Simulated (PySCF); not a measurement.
## Po: electron affinity

Po- [Xe] 4f14 5d10 6s2 6p5 (2P) → Po [Xe] 4f14 5d10 6s2 6p4 (3P), as a difference of total energies. All numbers are calculated (PySCF 2.14, scalar relativity by spin-free X2C-1e, in x2c-TZVPPall with one added diffuse shell each of s, p, d, f type (12s8p7d4f, 99 functions)). Correlated levels: valence and next inner shell: [Kr] 4d10 4f14 frozen. The calculations carry no spin-orbit coupling.

```json
{"method": "UHF", "electron affinity (eV)": "0.932"}
{"method": "MP2 (valence and next inner shell)", "electron affinity (eV)": "1.792"}
{"method": "SCS-MP2 (valence and next inner shell)", "electron affinity (eV)": "1.749"}
{"method": "CCSD (valence and next inner shell)", "electron affinity (eV)": "1.724"}
{"method": "CCSD(T) (valence and next inner shell)", "electron affinity (eV)": "1.807"}
```

Question: How much does correlation contribute at CCSD(T) (valence and next inner shell)?

Answer: 1.807 − (0.932) = 0.875 eV, measured against UHF.

Spin-orbit coupling is strong in these open shells (close to jj coupling). The scalar numbers leave it out and a first-order estimate fails, so it can dominate the gap to the real levels.
